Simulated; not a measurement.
Reactions of `[NH2][AlH][O]CF`.

Isolated molecules relaxed with PBE0-D4/def2-TZVP; ΔE leaves out vibrations. CCSD(T)/CBS is the MP2 limit (def2-TZVPP, def2-QZVPP) plus CCSD(T) − MP2 in def2-TZVPP, frozen cores. This one scheme is used for every species. One conformer a species, not always the lowest.

Q: Order these by ΔE at CCSD(T)/CBS, lowest first. (An estimate is asked.)
A. `[NH2][AlH][O]CF` → `N[CH](F)[AlH][OH]`
B. `[NH2][AlH][O]CF` + `[SiH3]CC([SiH3])Cl` → `[NH2][AlH][CH]([SiH3])Cl` + `FCOC[SiH3]`
C. `[NH2][AlH][O]CF` + `C=N` → `C=[N][AlH][NH2]` + `OCF`
D. `[NH2][AlH][O]CF` + H₂O → `[OH][AlH][O]CF` + NH₃

A: D (-10.8 kcal/mol), C (+17.8 kcal/mol), A (+26.9 kcal/mol), B (+45.4 kcal/mol).

Largest T1 diagnostic: 0.013, for `N[CH](F)[AlH][OH]`.

Wall-clock times of runs on species here: CCSD(T)/def2-TZVPP single point (11 runs), 0.3 s to 3.9 min each. They ran on 2 to 4 threads of various AMD EPYC, Arm Neoverse and Intel Xeon processors (where recorded), plus one NVIDIA H100 GPU for one of the runs. Some shared hosts and GPUs; development build.
